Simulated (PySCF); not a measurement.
Compound: C₇H₁₃P.
Numbering: `[CH2:1]=[C:2]([CH3:3])[P:4]([CH3:5])[CH:6]1[CH2:7][CH2:8]1` (hydrogens: H9, H10 on C1; H11, H12, H13 on C3; H14, H15, H16 on C5; H17 on C6; H18, H19 on C7; H20, H21 on C8)

The same species was optimised twice, with GFN2-xTB and with PBE0-D3(BJ)/def2-SVP (PySCF), and the same property calculations (PySCF, gas phase) were run on both structures.

| coordinate | GFN2-xTB | PBE0-D3(BJ)/def2-SVP | change |
| --- | --- | --- | --- |
| C1=C2 (Å) | 1.326 | 1.340 | +0.014 |
| P4–C6 (Å) | 1.843 | 1.833 | -0.010 |
| P4–C5 (Å) | 1.850 | 1.843 | -0.007 |
| C6–C8 (Å) | 1.502 | 1.507 | +0.005 |
| C6–C7 (Å) | 1.501 | 1.506 | +0.005 |
| C2–C3 (Å) | 1.499 | 1.502 | +0.003 |
| C2–P4 (Å) | 1.836 | 1.836 | 0.000 |
| C7–C8 (Å) | 1.493 | 1.493 | 0.000 |
| C5–P4–C6 (°) | 96.8 | 99.9 | +3.1 |
| C2–P4–C6 (°) | 97.7 | 100.2 | +2.5 |
| C2–P4–C5 (°) | 101.5 | 102.7 | +1.2 |
| C3–C2–P4 (°) | 113.7 | 114.5 | +0.8 |
| C1–C2–P4 (°) | 123.7 | 123.2 | -0.5 |
| P4–C6–C8 (°) | 117.4 | 117.8 | +0.4 |
| C1–C2–C3 (°) | 122.4 | 122.1 | -0.3 |
| C7–C6–C8 (°) | 59.6 | 59.4 | -0.2 |
| C1–C2–P4–C5 (°) | -26 | -19 | +7 |
| C2–P4–C6–C7 (°) | -101 | -96 | +5 |

Rotational constants: A = 2511, B = 1345, C = 972.6 MHz (GFN2-xTB) against A = 2477, B = 1327, C = 955.0 MHz (PBE0-D3(BJ)/def2-SVP). Point groups within 0.08 Å: C1 and C1.

On the GFN2-xTB structure: HOMO (eV) -6.43 [PBE0/pcSseg-1]; LUMO (eV) 0.21 [PBE0/pcSseg-1]; dipole (D) 1.17 [PBE0/pcSseg-1]; GIAO shielding of C1 (ppm) 66.6 [PBE0/pcSseg-1]; GIAO shielding of C2 (ppm) 24.2 [PBE0/pcSseg-1]; GIAO shielding of C3 (ppm) 160.3 [PBE0/pcSseg-1]; GIAO shielding of P4 (ppm) 346.1 [PBE0/pcSseg-1]; GIAO shielding of C5 (ppm) 172.4 [PBE0/pcSseg-1]; GIAO shielding of C6 (ppm) 171.0 [PBE0/pcSseg-1]; GIAO shielding of C7/C8 (mean) (ppm) 180.6 [PBE0/pcSseg-1].

Question: What do these properties become on the PBE0-D3(BJ)/def2-SVP structure?

Answer: 
```json
{"property": "HOMO (eV)", "level": "PBE0/pcSseg-1", "on GFN2-xTB": "-6.43", "on PBE0-D3(BJ)/def2-SVP": "-6.30", "change": "+0.13"}
{"property": "LUMO (eV)", "level": "PBE0/pcSseg-1", "on GFN2-xTB": "0.21", "on PBE0-D3(BJ)/def2-SVP": "0.12", "change": "-0.09"}
{"property": "dipole (D)", "level": "PBE0/pcSseg-1", "on GFN2-xTB": "1.17", "on PBE0-D3(BJ)/def2-SVP": "1.19", "change": "+0.02"}
{"property": "energy, GFN2-xTB geometry as zero (kcal/mol)", "level": "PBE0/pcSseg-1", "on GFN2-xTB": "0.0", "on PBE0-D3(BJ)/def2-SVP": "-1.0", "change": "-1.0"}
{"property": "GIAO shielding of C1 (ppm)", "level": "PBE0/pcSseg-1", "on GFN2-xTB": "66.6", "on PBE0-D3(BJ)/def2-SVP": "63.1", "change": "-3.5"}
{"property": "GIAO shielding of C2 (ppm)", "level": "PBE0/pcSseg-1", "on GFN2-xTB": "24.2", "on PBE0-D3(BJ)/def2-SVP": "23.5", "change": "-0.7"}
{"property": "GIAO shielding of C3 (ppm)", "level": "PBE0/pcSseg-1", "on GFN2-xTB": "160.3", "on PBE0-D3(BJ)/def2-SVP": "158.7", "change": "-1.6"}
{"property": "GIAO shielding of P4 (ppm)", "level": "PBE0/pcSseg-1", "on GFN2-xTB": "346.1", "on PBE0-D3(BJ)/def2-SVP": "338.0", "change": "-8.1"}
{"property": "GIAO shielding of C5 (ppm)", "level": "PBE0/pcSseg-1", "on GFN2-xTB": "172.4", "on PBE0-D3(BJ)/def2-SVP": "172.4", "change": "0.0"}
{"property": "GIAO shielding of C6 (ppm)", "level": "PBE0/pcSseg-1", "on GFN2-xTB": "171.0", "on PBE0-D3(BJ)/def2-SVP": "172.6", "change": "+1.6"}
{"property": "GIAO shielding of C7/C8 (mean) (ppm)", "level": "PBE0/pcSseg-1", "on GFN2-xTB": "180.6", "on PBE0-D3(BJ)/def2-SVP": "178.5", "change": "-2.1"}
```

The heavy atoms differ by 0.051 Å rms after alignment. Among bonds between heavy atoms C1=C2 changes most (+0.014 Å). Changes are differences of the printed values. Neither structure is proved a minimum here.

Conformer computed: `[CH2:1]=[C:2]([CH3:3])[P:4]([CH3:5])[CH:6]1[CH2:7][CH2:8]1`: C1–C2–P4–C5 -19°, C2–P4–C6–C7 -96°.

Wall-clock times with 21 atoms in the input: PBE0/pcSseg-1 NMR shielding (2 runs), 36 s to 1.7 min each; PBE0-D3(BJ)/def2-SVP geometry optimisation, 98 s. They ran on one thread of Arm Neoverse V1 (where recorded). This isn't a like-for-like benchmark. Some hosts were shared with other jobs, which can slow a run.
